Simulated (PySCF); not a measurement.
An unknown shows these calculated signals:

1H NMR (400 MHz, computed): δ 6.58 (d, 1H), 6.41 (m, 1H), 6.19 (br s, 1H), 5.68 (br s, 1H), 4.74 (m, 1H), 3.44 (d, 3H), 2.12 (m, 1H), 1.88 (m, 1H).

13C{1H} NMR (computed): δ 157.1 (C), 147.4 (CH), 146.6 (CH), 130.4 (CH2), 20.4 (CH2).

[PySCF 2.14.0 with density-fitted response routines: coordinates at the GFN2-xTB level; PBE0/pcSseg-1 with gauge-including orbitals; gas phase; non-relativistic Hamiltonian; one computed conformer; one averaged value for each set of equivalent atoms]

Chemical shifts δ = σref − σ; 1H (σ = 31.72 ppm), 13C (σ = 186.93 ppm) against TMS, all at this level.

Which of these does the molecule contain: an aldehyde, a non-aromatic C=C double bond, a Si–H bond, a benzene ring, a CH3CH2 unit?

Answers


- An aldehyde: no.
- A non-aromatic C=C double bond: yes.
- A Si–H bond: yes (δH 4.74 (m)).
- A benzene ring: no.
- A CH3CH2 unit: no.

The data belong to SMILES C1(=C)C=CC[Si@H]1[SiH3], C$_{5}$H$_{10}$Si$_{2}$; they needn't prove each group on their own.

Carbon signals by region: 4 in the sp2 and nitrile region (100–160 ppm), 1 below 50 ppm.

Shifts are as computed. Against solution values, carbons near 30 ppm lie about +3 ppm off and those near 130 ppm about +5 ppm. Of 1211 compounds with measured shifts, 218 miss one by over three times the rms of a fit or turn the order of signals round; such compounds aren't used in these exercises. No couplings were computed; multiplicities are counted from neighbouring protons, with m where these are inequivalent, close in shift, in a saturated or five-membered ring or joined by F or P, and br s for small geminal =CH2 splittings.

Cost: the PBE0/pcSseg-1 NMR shielding run behind this (17 atoms in its input) took 26 s of wall time on one thread of Arm Neoverse V2, with a peak memory of 0.83 GiB. The host was shared with other jobs.
